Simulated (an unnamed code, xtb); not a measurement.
**Relative energy of two structures of Al2FH5Si**

Structure I is `[F][AlH][AlH][SiH3]`, a singlet and structure II is a singlet given by its coordinates. Both are isolated molecules in the gas phase, relaxed with BLYP-D3(BJ)/def2-SVP; the shapes shown needn't be the lowest conformers.

I (Å):

```yaml
atoms:
  - { symbol: Al, position_ang: [-2.3159, -2.7875, -0.8396] }
  - { symbol: Al, position_ang: [-2.9765, -0.5496, 0.2959] }
  - { symbol: F, position_ang: [-1.9644, -4.0795, 0.1953] }
  - { symbol: Si, position_ang: [-1.3327, 1.1700, 0.9930] }
  - { symbol: H, position_ang: [-2.1545, -3.1357, -2.3945] }
  - { symbol: H, position_ang: [-4.5172, -0.2000, 0.5829] }
  - { symbol: H, position_ang: [-1.5995, 2.4751, 0.2864] }
  - { symbol: H, position_ang: [0.0934, 0.7865, 0.7015] }
  - { symbol: H, position_ang: [-1.4341, 1.4381, 2.4729] }
```

II (Å):

```xyz
9

Al   -1.3815   -2.6162   -1.4770
Al   -0.9307   -0.4686    0.6551
F    -0.8802   -2.4130    0.2513
Si   -1.6713   -0.1990   -1.7284
H    -1.3477   -4.1730   -1.8229
H    -3.0954    0.0848   -2.1278
H    -0.7681    0.2925   -2.8287
H    -2.0881   -0.3632    1.7470
H     0.6009   -0.1260    0.9379
```

Close contacts (Å): Al1–F3 1.81, Al1–Si4 2.45, Al2–F3 1.99, Al2–Si4 2.51, Al1–H5 1.60, Al2–H8 1.59, Al2–H9 1.59, Si4–H6 1.51, Si4–H7 1.51.

Problem. Estimate which is lower in electronic energy at CCSD(T)/def2-SVP + ΔMP2/def2-TZVPP, and by roughly how much.

Solution. The CCSD(T)/def2-SVP + ΔMP2/def2-TZVPP calculation puts structure II lower, by 37.2 kJ/mol.

The same difference at several levels:

```csv
level,geometry,E(II) − E(I) (kJ/mol),departure from the last row (kJ/mol),"job, with rough time for the two"
BLYP-D3(BJ)/def2-SVP,BLYP-D3(BJ)/def2-SVP,−56.3,−19.1,"optimisation, 7.3 min"
HF/def2-SVP,BLYP-D3(BJ)/def2-SVP,−36.4,+0.8,part of the CCSD(T) run
MP2/def2-SVP,BLYP-D3(BJ)/def2-SVP,−59.1,−21.9,part of the CCSD(T) run
CCSD(T)/def2-SVP,BLYP-D3(BJ)/def2-SVP,−55.5,−18.3,single point
CCSD(T)/def2-SVP + ΔMP2/def2-TZVPP,BLYP-D3(BJ)/def2-SVP,−37.2,,"single point, 59 s"
```

None of the levels shown reverses the order. The largest departure from CCSD(T)/def2-SVP + ΔMP2/def2-TZVPP is that of MP2/def2-SVP, 21.9 kJ/mol. Levels run at GFN2-xTB geometries aren't shown. The last row adds to CCSD(T) the change of the MP2 difference between the two basis sets, here +18.3 kJ/mol, a large step that makes the value less sure.

With harmonic frequencies from BLYP-D3(BJ)/def2-SVP (ideal gas, rigid rotor, one conformer each, 298.15 K, 1 atm): on the last row, ΔE + ΔZPE = −37.2 kJ/mol. A mode under 50 cm⁻¹ makes harmonic enthalpies and free energies unreliable, so none is given.

The correlated steps freeze 16 core orbitals. Programs: unnamed code; the last row on 1 thread of Intel(R) Xeon(R) Processor @ 2.50GHz (Skylake/Cascade Lake) on a shared host.

Run times: 14 timed runs behind this (inputs of 9 atoms) needed 0.46 s to 4.2 min of wall time each (median 11 s), on one thread of Intel Xeon at 2.5 GHz (Skylake/Cascade Lake). The machines were shared, and the unnamed code was a development build.
